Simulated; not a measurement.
Two isomers of CH5NSiTe: A = `C=N[SiH2][TeH]`, B = `N=C([SiH3])[TeH]`.

Computed with an electronic-structure code on PBE0-D4/def2-TZVP structures; ΔE is electronic, products minus reactants. CCSD(T)/CBS adds triple-zeta CCSD(T) − MP2 to the extrapolated MP2 energy (def2 sets, frozen cores). Functionals use def2-TZVPP. B3LYP here is the variant with VWN-RPA as its local correlation; programs differ in this. def2 core potentials past Kr. For Te outer-core shells are correlated without core-valence functions, which leaves a few kJ/mol of doubt a bond. Each species was taken in one conformer, which may not be the lowest.

Task: Which is lower in electronic energy at CCSD(T)/CBS, and by how much? (Best estimate.)

Result: the program gave: A, by 128.8 kJ/mol.

Task: Give E(B) − E(A) in kJ/mol with B2PLYP, PBE-D4, B3LYP, CCSD/def2-TZVPP, MP2/def2-TZVPP, B3LYP-D4, CCSD(T)/def2-TZVPP. (An estimate is asked.)

Result: The calculation gave: B2PLYP 128.9, PBE-D4 118.0, B3LYP 127.5, CCSD/def2-TZVPP 130.1, MP2/def2-TZVPP 130.0, B3LYP-D4 125.7, CCSD(T)/def2-TZVPP 125.4. None reverses the order clearly.

Largest T1 diagnostic: 0.013.

From PBE to PBE0 (25 % exact exchange), in def2-TZVPP and without D4, E(B) − E(A) moves by +11.3 kJ/mol. In def2-TZVPP, CCSD(T) changes the Hartree–Fock value by −25.9 kJ/mol (the triples alone add −4.7 kJ/mol) and MP2 changes it by −21.3 kJ/mol.

Wall times of runs on species here (9 atoms): PBE-D4/def2-TZVPP single point (2 runs), 2.3 to 3.6 s each; PBE0-D4/def2-TZVPP single point (2 runs), 2.8 to 4.4 s each; PBE0-D4/def2-TZVP relaxation (2 runs), 38 to 57 s each; CCSD(T)/def2-TZVPP single point (2 runs), 1.7 to 2.1 min each. They ran on 4 threads of Arm Neoverse V1 or Intel Xeon Platinum 8259CL. The hosts were shared with other jobs. The program was a development build.
